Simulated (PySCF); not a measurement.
C₃H₁₀AlCl₂N (SMILES CN(C)C.[Cl][AlH][Cl]), singlet, geometry from GFN2-xTB (such geometries of metal compounds can be far from the true shape), with bond 13-7 at 1.4 times its length; CASCI(6,4)+NEVPT2/STO-3G in PySCF.

Here is a job for PySCF.
```python
from pyscf import gto, scf, mcscf, mrpt
import numpy

mol = gto.M(
    atom='''
Al   -0.607942   -0.126563    0.668278
H    -1.275536   -1.503789    0.832744
Cl    0.760711    0.340590    2.123013
Cl   -1.842951    1.342491   -0.055829
C     1.447482   -1.738560   -0.596452
N     0.590786   -0.628755   -0.995097
C     1.400901    0.496724   -1.445633
C    -0.302550   -1.065140   -2.060944
H     2.021703   -2.124623   -1.444293
H     0.826973   -2.534938   -0.186838
H     2.130994   -1.407211    0.183000
H     0.746368    1.324538   -1.718210
H     2.264153    0.114409   -2.652998
H     2.046088    0.824400   -0.630555
H     0.257308   -1.445676   -2.920805
H    -0.954136   -1.849559   -1.677336
H    -0.926440   -0.230697   -2.375574
''',
    basis='sto-3g',
    charge=0,
    spin=0,
    verbose=4,
)

mf = scf.RHF(mol)
mf.kernel()
mc = mcscf.CASCI(mf, 4, 6)
mc.fix_spin_(ss=0.0)
mc.kernel()
occ = numpy.linalg.eigvalsh(mc.fcisolver.make_rdm1(mc.ci, mc.ncas, mc.nelecas))[::-1]
ss = mc.fcisolver.spin_square(mc.ci, mc.ncas, mc.nelecas)[0]
print('natural occupations', occ.round(4), ' <S^2>', round(ss, 4))
e2 = mrpt.NEVPT(mc).kernel()
print('E(NEVPT2) = %.10f' % (mc.e_tot + e2))
```

Write the output that PySCF gives for this input, abridged.


```
PySCF version 2.14.0

[INPUT] verbose = 4
[INPUT] num. atoms = 17
[INPUT] num. electrons = 82
[INPUT] charge = 0
[INPUT] spin (= nelec alpha-beta = 2S) = 0
[INPUT] symmetry False subgroup None
[INPUT] Mole.unit = angstrom
[INPUT] Symbol           X                Y                Z      unit          X                Y                Z       unit  Magmom
[...]
nuclear repulsion = 557.367229553328
number of shells = 37
number of NR pGTOs = 171
number of NR cGTOs = 57
basis = sto-3g
ecp = {}

******** <class 'pyscf.scf.hf.RHF'> ********
method = RHF
initial guess = minao
damping factor = 0
level_shift factor = 0
DIIS = <class 'pyscf.scf.diis.CDIIS'>
diis_start_cycle = 1
diis_space = 8
diis_damp = 0
SCF conv_tol = 1e-09
SCF conv_tol_grad = None
SCF max_cycles = 50
direct_scf = True
direct_scf_tol = 1e-13
Set gradient conv threshold to 3.16228e-05
Initial guess from minao.
init E= -1320.10648160619
[...]
cycle= 1 E= -1320.04424323365  delta_E= 0.0622  |g|= 0.352  |ddm|= 4.59
[...]
cycle= 2 E= -1320.10335537339  delta_E= -0.0591  |g|= 0.0961  |ddm|= 0.748
[...]
cycle= 3 E= -1320.10706070034  delta_E= -0.00371  |g|= 0.0271  |ddm|= 0.167
[...]
cycle= 4 E= -1320.10748196755  delta_E= -0.000421  |g|= 0.00621  |ddm|= 0.0652
[...]
cycle= 5 E= -1320.10750006614  delta_E= -1.81e-05  |g|= 0.00146  |ddm|= 0.0116
[...]
cycle= 6 E= -1320.10750158609  delta_E= -1.52e-06  |g|= 0.000321  |ddm|= 0.00403
[...]
cycle= 7 E= -1320.10750164204  delta_E= -5.59e-08  |g|= 5.71e-05  |ddm|= 0.000725
[...]
cycle= 8 E= -1320.10750164403  delta_E= -1.99e-09  |g|= 9.9e-06  |ddm|= 0.000144
[...]
cycle= 9 E= -1320.10750164409  delta_E= -5.91e-11  |g|= 2.11e-06  |ddm|= 2.27e-05
[...]
Extra cycle  E= -1320.10750164409  delta_E= -4.09e-12  |g|= 7.24e-07  |ddm|= 4.79e-06
converged SCF energy = -1320.10750164409

******** <class 'pyscf.mcscf.casci.CASCI'> ********
CAS (3e+3e, 4o), ncore = 38, nvir = 15
natorb = False
canonicalization = True
sorting_mo_energy = False
******** <class 'pyscf.fci.addons.SpinPenaltyFCISolver'> ********
max. cycles = 200
conv_tol = 1e-08
davidson only = True
linear dependence = 1e-12
level shift = 0.001
max iter space = 12
nroots = 1
pspace_size = 400
spin = None
Density matrix diagonal elements [1.99999999e+00 2.00000000e+00 1.99999781e+00 2.19720843e-06]
CASCI converged
CASCI E = -1320.10750348600  E(CI) = -6.43318344876116  S^2 = 0.0000000
natural occupations [2. 2. 2. 0.]  <S^2> 0.0

******** <class 'pyscf.mrpt.nevpt2.NEVPT'> ********
[...]
3 Cl 2px        -0.00320   0.00307  -0.00155  -0.00020
3 Cl 2py        -0.00096   0.00169  -0.00416   0.00029
3 Cl 2pz         0.00332   0.00348   0.00049   0.00022
3 Cl 3px         0.47936  -0.42328   0.23386   0.00831
3 Cl 3py         0.14677  -0.27936   0.51593  -0.01180
3 Cl 3pz        -0.49658  -0.49018  -0.04942  -0.01041
4 C 1s          -0.00004  -0.00005   0.00005  -0.00035
4 C 2s           0.00449   0.00531  -0.00500   0.01609
4 C 2px          0.01286   0.01402   0.01268  -0.05104
4 C 2py          0.00658   0.00470   0.02765   0.04900
4 C 2pz          0.02163   0.02073  -0.00183  -0.00835
5 N 1s           0.00000  -0.00000   0.00023  -0.00023
5 N 2s          -0.00000  -0.00000  -0.03840  -0.02125
5 N 2px         -0.00359  -0.00396   0.06423   0.05630
5 N 2py          0.00138   0.00152  -0.02270   0.04672
5 N 2pz         -0.00301  -0.00332  -0.08719  -0.04579
6 C 1s           0.00000  -0.00000  -0.00011   0.00347
6 C 2s          -0.00000  -0.00000  -0.00587  -0.31154
6 C 2px          0.03179  -0.00372  -0.02765  -0.32648
6 C 2py         -0.01223   0.00143  -0.01152   0.18007
6 C 2pz          0.02661  -0.00311   0.02774   0.47294
7 C 1s           0.00004   0.00005   0.00005  -0.00035
7 C 2s          -0.00449  -0.00531  -0.00500   0.01609
7 C 2px          0.01790   0.01797   0.01213   0.03215
7 C 2py         -0.01842  -0.01701   0.02787   0.01699
7 C 2pz          0.00411   0.00603  -0.00229   0.06126
8 H 1s          -0.01242  -0.00950  -0.01495  -0.00178
9 H 1s           0.00049  -0.00155   0.00186   0.00626
10 H 1s          0.00849   0.00833   0.01031   0.01313
11 H 1s         -0.01048   0.00133   0.01295   0.02765
12 H 1s         -0.00000  -0.00000  -0.05982   0.70280
13 H 1s          0.01048  -0.00133   0.01295   0.02765
14 H 1s          0.01242   0.00950  -0.01495  -0.00178
15 H 1s         -0.00049   0.00155   0.00186   0.00626
16 H 1s         -0.00849  -0.00833   0.01031   0.01313
<CAS-nat-orb|mo-hf>  39     39       1.00000000
<CAS-nat-orb|mo-hf>  40     40       1.00000000
<CAS-nat-orb|mo-hf>  41     41       1.00000000
<CAS-nat-orb|mo-hf>  42     42       1.00000000
Sr    (-1)',   E = -0.00003687779072
Si    (+1)',   E = -0.00020196145166
Sijrs (0)  ,   E = -0.22051100611549
Sijr  (+1) ,   E = -0.01562681023963
Srsi  (-1) ,   E = -0.00829592249571
Srs   (-2) ,   E = -0.00260205200544
Sij   (+2) ,   E = -0.01611676835604
Sir   (0)' ,   E = -0.00025256701299
Nevpt2 Energy = -0.263643965467683
E(NEVPT2) = -1320.3711474515
```
